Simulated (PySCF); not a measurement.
Compound: metadifluorobenzene, C₆H₄F₂.
Numbering: `[F:1][c:2]1[cH:3][cH:4][cH:5][c:6]([F:7])[cH:8]1` (hydrogens: H9 on C3; H10 on C4; H11 on C5; H12 on C8)

Theory: PBE0-D3(BJ)/def2-TZVP geometry optimisation, gas phase in PySCF.

Task: List the bond lengths and angles at this level.

Result: 
| bond | length (bohr) |
| --- | --- |
| F1–C2, C6–F7 | 2.525 |
| C2–C3, C5–C6 | 2.611 |
| C3–C4, C4–C5 | 2.621 |
| C2–C8, C6–C8 | 2.611 |
| C3–H9, C5–H11 | 2.045 |
| C4–H10 | 2.047 |
| C8–H12 | 2.044 |

Bonds in one row agree within 0.02 bohr and their mean is given. A selection of angles:
| angle | degrees |
| --- | --- |
| F1–C2–C3 | 119.0 |
| F1–C2–C8 | 118.4 |
| C3–C2–C8 | 122.6 |
| C2–C3–C4 | 118.3 |
| C3–C4–C5 | 121.1 |
| C2–C8–C6 | 117.1 |

The 6-membered ring C2–C3–C4–C5–C6–C8 has internal angles of 117.1° to 122.6° (sum 720°, against 720° for a flat polygon); it is planar, 0.00 Å rms from its mean plane, widest ring torsion 0°. The 8 heavy atoms lie in one plane (0.000 Å rms).

Point group: C2v (tolerance 0.08 Å). PBE0-D3(BJ)/def2-TZVP frequencies: not computed here.

On an Intel Xeon Platinum 8259CL at 2.50 GHz with 2 threads, shared host, this took 3.7 min wall, 8.8 min CPU and 1.6 GiB of memory at its peak. This is the geometry optimisation.
